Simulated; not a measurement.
Reaction (substitution at a C–C bond): `BNCCN` + `CCO` → `CCOCN` + `BNC`

Computed with an electronic-structure code on PBE0-D4/def2-TZVP structures; ΔE is electronic, products minus reactants. CCSD(T)/CBS adds triple-zeta CCSD(T) − MP2 to the extrapolated MP2 energy (def2 sets, frozen cores). DFT in def2-TZVPP. One conformer a species, not always the lowest.

```
         level  ΔE (kcal/mol)
        r2SCAN            3.0
CCSD/CBS(def2)            4.8
```

(1) What does CCSD(T)/CBS give? (Best estimate.)

Largest T1 diagnostic among the species: 0.012.

Results:

(1) Computed: +4.9 kcal/mol. The listed levels differ from it by -1.9, -0.1 kcal/mol.

In def2-TZVPP, CCSD(T) changes the Hartree–Fock value by +2.4 kcal/mol (the triples alone add +0.1 kcal/mol) and MP2 changes it by +3.2 kcal/mol. The D4 term adds +0.8 kcal/mol with B3LYP and +0.4 kcal/mol with PBE0; it sums over pairs of atoms, weighted by their polarisabilities, and B3LYP, whose exchange is more repulsive, gets the larger term.

B3LYP here is the variant with VWN-RPA as its local correlation; programs differ in this.

CCSD(T)/CBS has its own doubt, a few kJ/mol and more with outer-core shells, so smaller differences from it don't rank the levels.

Wall times of runs on species here (9 to 14 atoms): PBE0-D4/def2-TZVPP single point (4 runs), 0.85 to 3.7 s each; CCSD(T)/def2-TZVPP single point (4 runs), 10 s to 5 min each. They ran on 2 to 4 threads of Arm Neoverse V1 or Arm Neoverse V2 (where recorded). Some hosts were shared, so the times are rough. The program was a development build.
